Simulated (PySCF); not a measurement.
Geometry (Å), atoms numbered from 1 in this order:
```xyz
22

Cu   -0.6998   -1.3448    0.0070
O     1.1830   -0.9469   -0.2240
C     1.6414    0.2336   -0.1922
C     3.1332    0.3672   -0.3995
C     0.9031    1.4080    0.0179
C    -0.4923    1.4966    0.2227
C    -1.0688    2.8814    0.3791
N    -1.3045    0.4629    0.2531
H     3.3516    1.0027   -1.2713
H     3.6088    0.8368    0.4751
H     3.5688   -0.6270   -0.5577
H     1.4602    2.3466    0.0183
H    -0.4180    3.5164    0.9964
H    -2.0685    2.8527    0.8372
H    -1.1573    3.3639   -0.6077
H    -2.2707    0.7332    0.4111
C    -0.9358   -3.3287   -0.1571
C    -2.1595   -2.7133    0.0559
H    -0.6084   -3.6064   -1.1641
H    -0.3826   -3.7919    0.6663
H    -2.6103   -2.6869    1.0536
H    -2.8377   -2.5012   -0.7774
```

Geometry: PBE0-D3(BJ)/def2-SVP; GIAO shifts from PySCF 2.14, gas phase, non-relativistic, averaged over equivalent atoms.

At PBE0/pcSseg-1 (pcSseg-2 on Cu) (286 basis functions):
```json
{"atoms": "O2", "δ (ppm)": "337.4"}
{"atoms": "C3", "δ (ppm)": "189.3"}
{"atoms": "C6", "δ (ppm)": "172.5"}
{"atoms": "C5", "δ (ppm)": "94.8"}
{"atoms": "C17/C18", "δ (ppm)": "77.8"}
{"atoms": "C7", "δ (ppm)": "30.8"}
{"atoms": "C4", "δ (ppm)": "29.7"}
{"atoms": "N8", "δ (ppm)": "191.1"}
{"atoms": "H16", "δ (ppm)": "5.84"}
{"atoms": "H12", "δ (ppm)": "4.77"}
{"atoms": "H19/H20/H21/H22", "δ (ppm)": "3.89"}
{"atoms": "H9/H10/H11", "δ (ppm)": "2.08"}
{"atoms": "H13/H14/H15", "δ (ppm)": "1.88"}
```

Scale: $^{17}$O (334.56 ppm) against H2O; $^{13}$C (184.41 ppm) and $^{1}$H (31.27 ppm) vs TMS; $^{15}$N (265.67 ppm) vs NH3 (reference shieldings calculated alike).

Question: What do these become at B3LYP/pcSseg-1 (pcSseg-2 on Cu)?

Answer: 
| atoms | δ at B3LYP/pcSseg-1 (pcSseg-2 on Cu) | change |
| --- | --- | --- |
| O2 | 343.2 | +5.8 |
| C3 | 190.2 | +0.9 |
| C6 | 173.5 | +1.0 |
| C5 | 95.2 | +0.4 |
| C17/C18 | 78.1 | +0.3 |
| C7 | 31.2 | +0.4 |
| C4 | 30.0 | +0.3 |
| N8 | 195.5 | +4.4 |
| H16 | 5.83 | -0.01 |
| H12 | 4.69 | -0.08 |
| H19/H20/H21/H22 | 3.85 | -0.04 |
| H9/H10/H11 | 2.07 | -0.01 |
| H13/H14/H15 | 1.87 | -0.01 |

Chemical shifts δ = σref − σ; H2O for $^{17}$O (σref 334.04); $^{13}$C (σref 179.24), $^{1}$H (σref 31.38) against TMS; NH3 for $^{15}$N (σref 263.54), all at this level.

The largest change is at O2 (oxygen bonded to C, Cu). Cost: 286 basis functions. The order of the carbon signals is the same at both levels.

Unscaled 17O shifts of doubly bonded oxygen tend to come out too high, by tens of ppm or more. Experimental scales use liquid or dissolved standards, which lie at an offset from isolated NH3 (liquid NH3: subtract about 20 ppm) and H2O (liquid H2O: subtract about 36 ppm). Unscaled 15N shifts of sp2 nitrogen often come out too high even then, by a few to some tens of ppm.

Wall-clock times with 22 atoms in the input: B3LYP/pcSseg-1 Cu:pcSseg-2 NMR shielding, 55 s; PBE0/pcSseg-1 Cu:pcSseg-2 NMR shielding, 82 s. They ran on 2 threads of Intel Xeon Platinum 8559C. This isn't a like-for-like benchmark. The hosts were shared with other jobs.
